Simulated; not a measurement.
Results of a calculation; reference values are marked as such.
Kinetic energies: the exact non-interacting value of the Kohn-Sham orbitals and orbital-free approximations, in hartree. Species: Ne3+ [He] 2s2 2p3; Am [Rn] 5f7 7s2; Mc [Rn] 5f14 6d10 7s2 7p3. Code: a radial shooting solver on a logarithmic mesh with Libxc functionals. Model: non-relativistic Kohn-Sham, exchange-only B88, spin-polarised, spherical densities, point nucleus. Every spin shell is full or empty, so the densities are truly spherical. Functionals are evaluated on that one density, not self-consistently.

[
 {"functional": "exact", "Ne3+": "124.083", "Am": "27696.1", "Mc": "43584.2"},
 {"functional": "Thomas-Fermi", "Ne3+": "113.37", "Am": "26491", "Mc": "41796"},
 {"functional": "von Weizsacker", "Ne3+": "93.767", "Am": "9252.4", "Mc": "13650"},
 {"functional": "TF + vW", "Ne3+": "207.14", "Am": "35743", "Mc": "55446"},
 {"functional": "TF + vW/9", "Ne3+": "123.79", "Am": "27519", "Mc": "43313"},
 {"functional": "TF + vW/5", "Ne3+": "132.13", "Am": "28341", "Mc": "44526"},
 {"functional": "LC94", "Ne3+": "124.24", "Am": "27708", "Mc": "43600"},
 {"functional": "APBEK", "Ne3+": "124.33", "Am": "27713", "Mc": "43604"},
 {"functional": "revAPBEK", "Ne3+": "125.04", "Am": "27747", "Mc": "43654"},
 {"functional": "Perdew 92", "Ne3+": "123.81", "Am": "27521", "Mc": "43316"},
 {"functional": "Thakkar", "Ne3+": "124.23", "Am": "27471", "Mc": "43203"},
 {"functional": "Pearson", "Ne3+": "120.64", "Am": "27482", "Mc": "43262"},
 {"functional": "LKT", "Ne3+": "175.36", "Am": "31831", "Mc": "49638"},
 {"functional": "PG1", "Ne3+": "167.22", "Am": "30914", "Mc": "48286"},
 {"functional": "DePristo-Kress", "Ne3+": "123.45", "Am": "27644", "Mc": "43494"}
]

Timing: 3 timed runs behind this took 0.08 to 0.34 s of wall time each, on one thread (processor not recorded).
